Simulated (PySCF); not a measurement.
CF$_{3}$, charge +1, singlet, geometry from GFN2-xTB (a state made from the parent by changing its charge); PySCF with PBE/6-31G*.

PySCF was given this input:
```python
from pyscf import gto, scf, dft

mol = gto.M(
    atom='''
F    -0.60879721    1.07665952    0.03086995
C    -0.00000000    0.00000000    0.00000000
F    -0.62832655   -1.06492312   -0.04390022
F     1.23712376   -0.01173641    0.01303027
''',
    basis='6-31g*',
    charge=1,
    verbose=4,
)

mf = dft.RKS(mol)
mf.xc = 'pbe'
mf.kernel()
mo_i, mo_e, stable_i, stable_e = mf.stability(internal=True, external=True, return_status=True, nroots=6, tol=1e-6)
print('internally stable:', stable_i, ' externally stable:', stable_e)
if not stable_e:
    umf = mf.to_uhf() if not hasattr(mf, 'xc') else mf.to_uks()
    umf.scf_summary = {}
    umf.kernel(umf.make_rdm1(mo_e, umf.mo_occ))
mf.analyze()
```

Output, abridged:

```
PySCF version 2.14.0

[INPUT] verbose = 4
[INPUT] num. atoms = 4
[INPUT] num. electrons = 32
[INPUT] charge = 1
[INPUT] spin (= nelec alpha-beta = 2S) = 0
[INPUT] symmetry False subgroup None
[INPUT] Mole.unit = angstrom
[INPUT] Symbol           X                Y                Z      unit          X                Y                Z       unit  Magmom
[...]
nuclear repulsion = 129.29356869612
number of shells = 24
number of NR pGTOs = 108
number of NR cGTOs = 56
basis = 6-31g*
ecp = {}

******** <class 'pyscf.dft.rks.RKS'> ********
method = RKS
initial guess = minao
damping factor = 0
level_shift factor = 0
DIIS = <class 'pyscf.scf.diis.CDIIS'>
diis_start_cycle = 1
diis_space = 8
diis_damp = 0
SCF conv_tol = 1e-09
SCF conv_tol_grad = None
SCF max_cycles = 50
direct_scf = True
direct_scf_tol = 1e-13
XC library pyscf.dft.libxc version 7.1.2
    S. Lehtola, C. Steigemann, M. J. T. Oliveira, and M. A. L. Marques,  SoftwareX 7, 1–5 (2018)
XC functionals = pbe
    J. P. Perdew, K. Burke, and M. Ernzerhof,  Phys. Rev. Lett. 77, 3865 (1996)
    J. P. Perdew, K. Burke, and M. Ernzerhof,  Phys. Rev. Lett. 78, 1396 (1997)
    J. P. Perdew, K. Burke, and M. Ernzerhof,  Phys. Rev. Lett. 77, 3865 (1996)
    J. P. Perdew, K. Burke, and M. Ernzerhof,  Phys. Rev. Lett. 78, 1396 (1997)
radial grids:
    Treutler-Ahlrichs [JCP 102, 346 (1995); DOI:10.1063/1.469408] (M4) radial grids

becke partition: Becke, JCP 88, 2547 (1988); DOI:10.1063/1.454033
pruning grids: <function nwchem_prune>
grids dens level: 3
symmetrized grids: False
atomic radii adjust function: <function treutler_atomic_radii_adjust>
small_rho_cutoff = 0
Set gradient conv threshold to 3.16228e-05
Initial guess from minao.
tot grids = 56904
init E= -338.093252316606
cycle= 1 E= -336.768441823625  delta_E= 1.32  |g|= 0.87  |ddm|= 2.21
cycle= 2 E= -336.339267769839  delta_E= 0.429  |g|= 1.88  |ddm|= 1.45
cycle= 3 E= -336.914469448639  delta_E= -0.575  |g|= 0.0709  |ddm|= 0.968
cycle= 4 E= -336.915318332658  delta_E= -0.000849  |g|= 0.0219  |ddm|= 0.0534
cycle= 5 E= -336.915388238475  delta_E= -6.99e-05  |g|= 0.00235  |ddm|= 0.0129
cycle= 6 E= -336.915389323407  delta_E= -1.08e-06  |g|= 0.000255  |ddm|= 0.00164
cycle= 7 E= -336.915389333857  delta_E= -1.05e-08  |g|= 1.31e-05  |ddm|= 0.000121
cycle= 8 E= -336.91538933382  delta_E= 3.71e-11  |g|= 1.99e-05  |ddm|= 1.82e-05
Extra cycle  E= -336.915389333511  delta_E= 3.09e-10  |g|= 4.75e-05  |ddm|= 3.79e-05
converged SCF energy = -336.915389333511
rhf_internal: lowest eigs of H = [1.17893071 1.3898054  1.38983256 1.72369142 1.7237458  1.84560116]
<class 'pyscf.dft.rks.RKS'> wavefunction is stable in the internal stability analysis

WARN: QR decomposition removed 1 vectors.

WARN: QR decomposition removed 1 vectors.

WARN: QR decomposition removed 1 vectors.

WARN: QR decomposition removed 1 vectors.

rhf_real2complex: lowest eigs of H = [2.32292383e-16 3.23127710e-01 3.27526466e-01 3.37444444e-01
 3.37450719e-01 4.43309298e-01]
<class 'pyscf.dft.rks.RKS'> wavefunction is stable in the real -> complex stability analysis
rhf_external: lowest eigs of H = [0.26637872 0.28263979 0.28265158 0.31930607 0.31931112 0.35222589]
<class 'pyscf.dft.rks.RKS'> wavefunction is stable in the RHF/RKS -> UHF/UKS stability analysis
internally stable: True  externally stable: True
**** SCF Summaries ****
Total Energy =                        -336.915389333510916
Nuclear Repulsion Energy =             129.293568696119650
One-electron Energy =                 -713.205717396874661
Two-electron Energy =                  246.996759367244039
Two-electron Coulomb Energy =          283.104234121955812
DFT Exchange-Correlation Energy =      -36.107474754711767
**** MO energy ****
[...]
 ** Mulliken pop on meta-lowdin orthogonal AOs  **
 ** Mulliken pop  **
 ** Mulliken atomic charges  **
charge of    0F =      0.01513
charge of    1C =      0.95464
charge of    2F =      0.01513
charge of    3F =      0.01510

WARN: System has nonzero charge 1; the dipole moment is origin-dependent.
Location of origin: [0. 0. 0.]

Dipole moment(X, Y, Z, Debye): -0.00015, -0.00000,  0.00000
```
